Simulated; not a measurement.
Input:
A basis named .json is the Basis Set Exchange file of that set.

Input:
```yaml
crystal:
  periodic: [false, false, false]
  atoms:
    - {symbol: B, position_ang: [-0.00000000, -0.00000000, -0.84990570]}
    - {symbol: O, position_ang: [0.00000000, 0.00000000, 0.36417581]}
    - {symbol: H, position_ang: [0.00000000, 0.00000000, 1.33612203]}
basis:
  gaussian:
    orbitals: def2-QZVPP.json
total_charge: 1
magnetization: {spin_polarized: true, initial_magnetization: 1}
correlation: {method: ccsd_t, electrons: outside_noble_gas}
```

Q: Predict the final energy.

A: -100.15586 Eh (CCSD(T)/def2-QZVPP). The basis has 144 functions.
